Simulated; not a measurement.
Cu(acac)(hfac) (C10H8CuF6O4). The state is a doublet with charge 0. Geometry PBE-D4/def2-SVP.

```xyz
29

C    -0.863   -2.775   -0.130
C    -1.769   -3.858    0.414
C     0.036   -3.074   -1.178
C     0.944   -2.142   -1.727
C     1.884   -2.570   -2.833
C     0.804    2.750    0.089
C     1.686    3.867   -0.517
C    -0.054    3.071    1.157
C    -0.883    2.097    1.745
C    -1.808    2.516    2.911
Cu    0.016   -0.039    0.002
F     1.397    4.022   -1.824
F     2.987    3.539   -0.407
F     1.501    5.057    0.096
F    -1.534    1.778    4.004
F    -3.096    2.310    2.573
F    -1.665    3.819    3.239
O    -0.985   -1.636    0.444
O     1.060   -0.917   -1.370
O     0.967    1.626   -0.472
O    -0.987    0.872    1.439
H    -1.768   -4.766   -0.216
H    -1.435   -4.129    1.437
H    -2.800   -3.463    0.508
H     0.036   -4.095   -1.582
H     2.931   -2.428   -2.495
H     1.742   -1.907   -3.710
H     1.735   -3.622   -3.134
H    -0.080    4.098    1.536
```

Single mean-field runs in def2-TZVP are fitted with def2-universal-jkfit. At HF/STO-3G the charge 0 doublet is spin-contaminated (final ⟨S²⟩ up to 2.03, 0.75 for a pure state).

(1) Estimate the α-spin orbital energies around the gap (eV) with HF/STO-3G, PBE-D4/def2-TZVP, r2SCAN-D4/def2-TZVP, PBE0-D4/def2-SVP, PBE0-D4/def2-TZVP.

Answers

(1) 
```
orbital  HF/STO-3G  PBE-D4/def2-TZVP  r2SCAN-D4/def2-TZVP  PBE0-D4/def2-SVP  PBE0-D4/def2-TZVP
 HOMO−9     -11.61             -8.44                -9.03            -10.87             -10.89
 HOMO−8     -11.61             -7.79                -8.34            -10.86             -10.85
 HOMO−7     -11.41             -7.78                -8.23            -10.51             -10.53
 HOMO−6     -11.20             -7.62                -8.19            -10.04             -10.07
 HOMO−5     -10.27             -7.56                -8.10             -9.61              -9.72
 HOMO−4      -9.35             -7.09                -7.58             -9.12              -9.22
 HOMO−3      -8.51             -7.01                -7.36             -8.58              -8.67
 HOMO−2      -7.16             -6.65                -6.93             -7.76              -7.85
 HOMO−1      -7.10             -6.05                -6.28             -7.52              -7.54
   HOMO      -3.89             -5.48                -5.98             -7.06              -7.14
   LUMO       4.06             -3.44                -3.41             -2.55              -2.72
 LUMO+1       4.16             -2.62                -2.46             -1.55              -1.68
 LUMO+2       6.20             -0.61                -0.21              0.38               0.08
 LUMO+3       9.33             -0.40                -0.14              0.89               0.69
 LUMO+4      11.05              0.38                 0.76              1.80               1.34
 LUMO+5      12.22              0.50                 1.21              1.96               1.58
 β HOMO      -6.91             -5.96                -6.19             -7.00              -7.08
 β LUMO       4.05             -4.52                -4.37             -3.25              -3.11
```

Timing: 5 timed runs behind this (inputs of 29 atoms) took 13 to 18 s of wall time each (median 17 s), on one NVIDIA H100 GPU, with 2 threads of AMD EPYC 7R13. Among them: PBE0-D4/def2-SVP single point, 13 s; r2SCAN-D4/def2-TZVP single point, 17 s; PBE0-D4/def2-TZVP single point, 17 s; PBE-D4/def2-TZVP single point, 18 s. Launch command: `dft run in.yaml --threads 2 --pin off --events-out ev --progress --plain --max-ram 32768MiB --backend cuda --devices 0, --max-vram 18GiB`. Each time covers all that its run computed. The hosts and some GPUs were shared, and the program was a development build.
